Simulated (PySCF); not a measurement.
**Gas-phase XPS of BMe2(OMe), computed**

BMe2(OMe), C3H9BO.
Cartesian coordinates in Å at the PBE0-D3(BJ)/def2-SVP level; atoms count from 1:
```xyz
14
C3H9BO angstrom
B     -0.1149    0.3964   -0.1665
C      1.4134    0.0017   -0.2972
H      1.8678   -0.2168    0.6844
H      2.0111    0.7918   -0.7730
H      1.5317   -0.9157   -0.9002
C     -0.6766    1.7553   -0.7277
H     -0.1904    2.6013   -0.2104
H     -1.7652    1.8550   -0.6128
H     -0.4167    1.8729   -1.7935
O     -1.0158   -0.4235    0.4377
C     -0.7158   -1.6775    0.9849
H      0.3442   -1.7777    1.2685
H     -0.9588   -2.4778    0.2661
H     -1.3334   -1.8292    1.8830
```

The calculation used delta-SCF UKS SCAN, pcX-2 on the ionised atom, pcseg-1 elsewhere, spin-free X2C in PySCF. Binding energies are ΔSCF values: E(core-ionised, relaxed orbitals) − E(ground state) at a fixed geometry, referred to the vacuum level.

**Question.** What binding energy does each computed site have?

**Answer.** 
```csv
atom(s),bonded to,level,binding energy (eV),above the level's lowest (eV),count
B1,O and 2 C,B 1s,196.00,0.00,1
C2/C6,3 H and B,C 1s,290.04,0.00,2
C11,O and 3 H,C 1s,292.34,+2.30,1
O10,C and B,O 1s,538.40,0.00,1
```

The listed C 1s values span 2.30 eV, from C2/C6 (bonded to 3 H and B) to C11 (bonded to O and 3 H).

**Question.** Which effective nuclear charge Zeff reproduces each element's mean 1s value in the hydrogen-like formula E = 13.606 eV × Zeff²?

**Answer.** B (Z = 5): mean 196.0 eV, Zeff = 3.80, Z − Zeff = 1.20; C (Z = 6): mean 290.8 eV, Zeff = 4.62, Z − Zeff = 1.38; O (Z = 8): mean 538.4 eV, Zeff = 6.29, Z − Zeff = 1.71. Means run over the listed sites, weighted by atom count.

**Question.** Express the binding energy of C 1s of C11 in atomic units and per mole.

**Answer.** 292.34 eV = 10.7433 Eh = 28207 kJ/mol.

One atom of each set of topologically equivalent atoms was ionised and stands for the set; in this conformer not all members are related by symmetry, and their own values weren't computed. The structure is a single PBE0-D3(BJ)/def2-SVP conformer in the gas phase; no vibrational or solvent corrections.

Timing: the PySCF run behind this (14 atoms in its input) took 22 s of wall time on one thread of Arm Neoverse V2, with a peak memory of 0.46 GiB. The host was shared with other jobs.
